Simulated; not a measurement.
Input:

Input:
```yaml
crystal:
  periodic: [false, false, false]
  atoms:
    - {symbol: Co, position_ang: [0.00000000, 0.00000000, 0.00000000]}
    - {symbol: F, position_ang: [-0.00000000, -0.00000000, -1.80324730]}
    - {symbol: F, position_ang: [0.00000000, 0.00000000, 1.80324730]}
basis:
  gaussian:
    orbitals: 6-31G
total_charge: -1
magnetization: {spin_polarized: true, initial_magnetization: 2}
correlation: {method: ccsd_t, electrons: outside_noble_gas}
```

### Question
Which total energy does the run end on?

### Answer
-1580.52935 Eh (CCSD(T)/6-31G). The basis has 45 functions.

The spin state was set by rule; other spins were not relaxed.

The determinant is spin-contaminated: <S^2> is 2.78 against 2.00 for a pure state.
